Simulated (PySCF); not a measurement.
Precursor series Zr N(CH3)2-Br. Isolated molecules, 0 K electronic values unless said otherwise. One relaxed conformer stands for each flexible species; it need not be the lowest.

The LUMO from two functionals at the same geometries (PBE-D3(BJ)/def2-SVP), both in PySCF: PBE-D3(BJ)/def2-TZVP and TPSSh-D3(BJ)/def2-TZVP. 

```csv
species,PBE-D3(BJ)/def2-TZVP (eV)
1 of 4 N(CH3)2 replaced by Br ([Zr(N(CH3)2)3(Br)]),-1.20
3 of 4 N(CH3)2 replaced by Br ([Zr(N(CH3)2)(Br)3]),-3.07
4 of 4 N(CH3)2 replaced by Br ([Zr(Br)4]),-3.63
```

Problem. What does TPSSh-D3(BJ)/def2-TZVP give for each?

Solution. 
- 1 of 4 N(CH3)2 replaced by Br ([Zr(N(CH3)2)3(Br)]): -0.77
- 3 of 4 N(CH3)2 replaced by Br ([Zr(N(CH3)2)(Br)3]): -2.69
- 4 of 4 N(CH3)2 replaced by Br ([Zr(Br)4]): -3.32
Over these rows, drawn at random from the members with no instability flagged (it was tested for open shells, ions and some series alone), PBE minus TPSSh-D3(BJ): mean -0.38 eV, from -0.44 eV to -0.32 eV.
